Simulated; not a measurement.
Results of a calculation; reference values are marked as such.
All-electron atom: Db3+ in [Rn] 5f14 6d2.

Level of theory: scalar-relativistic Kohn-Sham, PBEsol, spin-unpolarised, spherical densities, finite nucleus; Fermi nuclear charge, rms radius 5.96 fm (estimated from 0.836 A^(1/3) + 0.57 fm) (a radial shooting solver on a logarithmic mesh with Libxc functionals).

Energy parts (hartree):
part                        energy
total                  -39437.5485
kinetic                 49629.4772
electron-nucleus      -102720.2615
Hartree                 14246.9934
exchange-correlation     -593.7576

Orbitals (lengths in bohr, moments of r in powers of bohr):
orbital  occ.  eigenvalue (hartree)      <r^2>       <r^4>
1s          2             -5938.913  0.0001757   9.324e-08
2s          2             -1172.923   0.002576  0.00001186
2p          6             -919.7239   0.002515  0.00001276
3s          2             -309.0242    0.01661   0.0004183
3p          6             -240.7240    0.01901   0.0005658
3d         10             -193.3201    0.01607   0.0004479
4s          2             -85.44362    0.07472    0.007952
4p          6             -63.26867    0.09129     0.01205
4d         10             -45.20614    0.09846     0.01470
4f         14             -27.53807    0.09107     0.01414
5s          2             -21.24005     0.2969      0.1227
5p          6             -14.00626     0.3899      0.2152
5d         10              -7.65756     0.5164      0.3972
6s          2              -4.08097      1.371       2.679
6p          6              -2.34609      2.188       7.054
5f         14              -1.86204     0.9550       1.720
7s          0              -1.04297      7.701       84.11
6d          2              -1.00528      4.815       37.07
7p          0              -0.70569      12.95       236.5

The highest occupied level is 6d at -27.355 eV. The configuration is held as typed, so some empty levels lie below it. For comparison, the ionisation energy in NIST's Atomic Spectra Database is 33 eV (theoretical). In exact Kohn-Sham theory the highest level is minus the ionisation energy, but local and semilocal functionals leave it too shallow, through self-interaction and a potential that decays too fast; potentials with the right tail come closer. The density falls to 0.001 e/bohr^3 at r = 3.58 bohr.

Beside tabulated values, note that spin-unpolarised runs miss the spin-polarisation part of the exchange energy of open shells, and scalar-relativistic runs lack spin-orbit coupling.

Timing: the calculation behind this took 0.26 s on one thread of Arm Neoverse N1. The host was shared with other jobs, which can slow a run.
